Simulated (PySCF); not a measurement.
Heavy-atom effects in `[CH3][Sn]([F])([F])[F]`, CH3F3Sn

Bonds: Sn1-C2 2.114 Å, Sn1-F6 1.921 Å, Sn1-F7 1.921 Å, Sn1-F8 1.920 Å. C2 carries H3, H4, H5.

Calculated values (PySCF 2.14 with density-fitted X2C routines): GIAO shieldings, PBE0/pcJ-1 (dyall-v2z on Sn), no solvent, Gaussian nuclear model, structure from PBE0-D3(BJ)/def2-SVP.

Equivalent atoms are averaged.

Isotropic shieldings, Schrödinger Hamiltonian:
| atoms | σ (ppm) |
| --- | --- |
| Sn1 | 2863 |
| F6/F7/F8 | 359.6 |
| C2 | 194.1 |
| H3/H4/H5 | 30.52 |

**Question.** Give the shieldings of the two-component calculation and the changes.

**Answer.** 
| atoms | place against the nearest atom past Zn | scalar change | spin change | σ, full (ppm) |
| --- | --- | --- | --- | --- |
| Sn1 | itself | -29 | +856 | 3691 |
| F6/F7/F8 | bonded | -23.4 | +10.4 | 346.6 |
| C2 | bonded | -8.6 | -1.3 | 184.3 |
| H3/H4/H5 | 2 bonds away | -0.39 | -0.08 | 30.05 |

Scalar change: spin-free X2C less non-relativistic. Spin change: spin–orbit X2C less spin-free X2C; at a heavy nucleus it also holds the spin-dependent field terms, which shield all compounds of the element alike (a few ppm at F already). Among H and C the largest spin change is at C2 (bonded): deshielded by 1.3 ppm, so its chemical shift rises against a spin-free estimate.

**Question.** How much does spin–orbit coupling lower the total energy, and what happens to the HOMO–LUMO gap?

**Answer.** With screened-nuclear spin–orbit coupling the energy falls by 22.7 eV, nearly all of it in the cores of the heavy atoms; the gap stays at 8.28 eV.

Timing: 3 timed runs behind this (PBE0/pcJ-1 Sn:dyall-v2z NMR shielding; inputs of 8 atoms) took 50 s to 2.9 min of wall time each, on one thread of Arm Neoverse V2. The hosts were shared, so the times are rough.
